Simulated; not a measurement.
The numbers below are computed, except where a source is named.
Hs2+, 106 electrons, occupied as [Rn] 5f14 6d5 7s1. Level of theory: non-relativistic Kohn-Sham, TPSS, spin-polarised, spherical densities, point nucleus; open shells are filled with parallel spins first (spin-orbit coupling, left out, can overturn this in heavy ions); meta-GGA in the generalised Kohn-Sham scheme; relativity is left out, which matters for an element this heavy (a radial shooting solver on a logarithmic mesh with Libxc functionals).

Unscreened Slater integrals over Kohn-Sham orbitals (cm^-1). They are taken over the spin-up orbitals.

| integral | value |
|---|---|
| F0(7s,7s) | 65468 |
| F0(7s,6d) | 76895 |
| G2(7s,6d) | 15158 |
| F0(7s,6p) | 80127 |
| G1(7s,6p) | 5874.4 |
| F0(7s,5f) | 84594 |
| G3(7s,5f) | 3014.9 |
| F0(6d,6d) | 109330 |
| F2(6d,6d) | 58784 |
| F4(6d,6d) | 39518 |
| F0(6d,6p) | 122010 |
| F2(6d,6p) | 63002 |
| G1(6d,6p) | 75807 |
| G3(6d,6p) | 47651 |
| F0(6d,5f) | 136630 |
| F2(6d,5f) | 39433 |
| F4(6d,5f) | 19312 |
| G1(6d,5f) | 12799 |
| G3(6d,5f) | 11707 |
| G5(6d,5f) | 9489.9 |
| F0(6p,6p) | 141840 |
| F2(6p,6p) | 78244 |
| F0(6p,5f) | 169550 |
| F2(6p,5f) | 62372 |
| G2(6p,5f) | 25400 |
| G4(6p,5f) | 20925 |
| F0(5f,5f) | 259390 |
| F2(5f,5f) | 132220 |
| F4(5f,5f) | 88064 |
| F6(5f,5f) | 65407 |

Derived for the open shells (J is the average intra-shell exchange parameter used in DFT+U). 6d: Racah B = F2/49 - 5 F4/441 = 751.6 cm^-1, C = 35 F4/441 = 3136 cm^-1, C/B = 4.17, F4/F2 = 0.672, J = (F2 + F4)/14 = 7022 cm^-1.

Time and hardware: the calculation behind this took 0.38 s of wall time on one thread (processor not recorded).
